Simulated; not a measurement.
Consider the formal exchange of groups at the Al–C bond: `C[C](C)([AlH2])S` + `[SiH3]P` → `[AlH2][SiH2]P` + `CC(C)S`.

Gas-phase electronic energies from the program, PBE0-D4/def2-TZVP geometries. CCSD(T)/CBS is the MP2 limit (def2-TZVPP, def2-QZVPP) plus CCSD(T) − MP2 in def2-TZVPP, frozen cores. This one scheme is used for every species. DFT in def2-TZVPP. B3LYP here is the variant with VWN-RPA as its local correlation; programs differ in this. Each species was taken in one conformer, which may not be the lowest.

Q: Is it downhill or uphill in electronic energy at CCSD(T)/CBS, and by how much? (Estimate.)

A: The calculation gave: Downhill: ΔE = -24.7 kJ/mol.

Q: What do these levels give: r2SCAN-D4, PBE0-D4, B3LYP-D4, B2PLYP, B3LYP, HF/def2-TZVPP, CCSD(T)/def2-TZVPP, HF/def2-QZVPP, SCS-MP2/def2-QZVPP, HF/CBS(def2), MP2/CBS(def2), CCSD/CBS(def2)? (Estimate.)

A: The calculation gave: r2SCAN-D4 -27.7, PBE0-D4 -33.0, B3LYP-D4 -24.8, B2PLYP -25.5, B3LYP -31.5, HF/def2-TZVPP -34.4, CCSD(T)/def2-TZVPP -25.4, HF/def2-QZVPP -33.8, SCS-MP2/def2-QZVPP -18.6, HF/CBS(def2) -33.7, MP2/CBS(def2) -15.1, CCSD/CBS(def2) -26.8 kJ/mol.

Largest T1 diagnostic among the species: 0.014.

The D4 term adds +6.7 kJ/mol with B3LYP and +3.5 kJ/mol with PBE0; it sums over pairs of atoms, weighted by their polarisabilities, and B3LYP, whose exchange is more repulsive, gets the larger term. In def2-TZVPP, CCSD(T) changes the Hartree–Fock value by +9.1 kJ/mol (the triples alone add +2.0 kJ/mol) and MP2 changes it by +18.8 kJ/mol.

Wall times of runs on species here (7 to 14 atoms): PBE0-D4/def2-TZVPP single point (4 runs), 1.8 to 5.5 s each; PBE0-D4/def2-TZVP vibrational analysis (3 runs), 72 to 93 s each. They ran on 2 to 4 threads of Arm Neoverse V1 or Intel Xeon Platinum 8581C (where recorded). Some hosts were shared, so the times are rough. The program was a development build.
